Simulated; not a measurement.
The numbers below are computed, except where a source is named.
Trend from Mn3+ to Bh3+: ionisation energy by Delta-SCF between NIST ground configurations, and size. Level of theory: non-relativistic Kohn-Sham, PBE, spin-polarised, spherical densities, point nucleus; open shells are filled with parallel spins first (spin-orbit coupling, left out, can overturn this in heavy ions) (a radial shooting solver on a logarithmic mesh with Libxc functionals).

\begin{tabular}{lrrrrrrr}
species & configuration & configuration of the ion & IE (eV) & NIST (eV) & kind & outermost & <r> outermost (bohr) \\ \hline
Mn3+ & [Ar] 3d4 & [Ar] 3d3 & 52.644 & 51.2 & semi-emp. & 3d & 1.03 \\
Tc3+ & [Kr] 4d4 & [Kr] 4d3 & 43.770 & 41 & theory & 4d & 1.50 \\
Re3+ & [Xe] 4f14 5d4 & [Xe] 4f14 5d3 & 41.548 & 39 & theory & 5d & 1.64 \\
Bh3+ & [Rn] 5f14 6d4 & [Rn] 5f14 6d3 & 39.110 & 37.3 & semi-emp. & 6d & 1.85 \\
\end{tabular}

Reference values: NIST Atomic Spectra Database (exp. = measured, semi-emp. = semi-empirical, theory = theoretical value adopted there). Relativity is left out here, which matters for elements this heavy. Open shells are spherical and high-spin; term and fine-structure splittings are not resolved.

Timing: 8 timed runs behind this took 0.12 to 0.28 s of wall time each (median 0.2 s), on one thread (processor not recorded).
